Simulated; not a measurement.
Results of a calculation; reference values are marked as such.
Kinetic energies: the exact non-interacting value of the Kohn-Sham orbitals and orbital-free approximations, in hartree. Species: Ba2+ [Xe]; Ag+ [Kr] 4d10; Rg [Rn] 5f14 6d10 7s1; Ba2+ [Xe]; No [Rn] 5f14 7s2. Level of theory: non-relativistic Kohn-Sham, PBE, spin-polarised, spherical densities, point nucleus (a radial shooting solver on a logarithmic mesh with Libxc functionals). Every spin shell is full or empty, so the densities are truly spherical. Functionals are evaluated on that one density, not self-consistently.

| functional | Ba2+ | Ag+ | Rg | Ba2+ | No |
|---|---|---|---|---|---|
| exact | 7882.52 | 5197.12 | 40074.9 | 7882.52 | 32788.6 |
| Thomas-Fermi | 7476.4 | 4917.2 | 38415 | 7476.4 | 31393 |
| von Weizsacker | 3157.4 | 2204.1 | 12700 | 3157.4 | 10692 |
| TF + vW | 10634 | 7121.3 | 51115 | 10634 | 42085 |
| TF + vW/9 | 7827.2 | 5162.1 | 39826 | 7827.2 | 32581 |
| TF + vW/5 | 8107.9 | 5358.0 | 40955 | 8107.9 | 33531 |
| APBEK | 7889.1 | 5204.0 | 40097 | 7889.1 | 32807 |
| Perdew 92 | 7827.9 | 5162.6 | 39829 | 7827.9 | 32583 |
| Thakkar | 7832.0 | 5168.9 | 39731 | 7832.0 | 32515 |
| Pearson | 7810.4 | 5148.7 | 39778 | 7810.4 | 32539 |
| PG1 | 9016.0 | 6000.5 | 44459 | 9016.0 | 36494 |

Timing: 5 timed runs behind this took 0.45 to 0.76 s of wall time each (median 0.46 s), on one thread (processor not recorded).
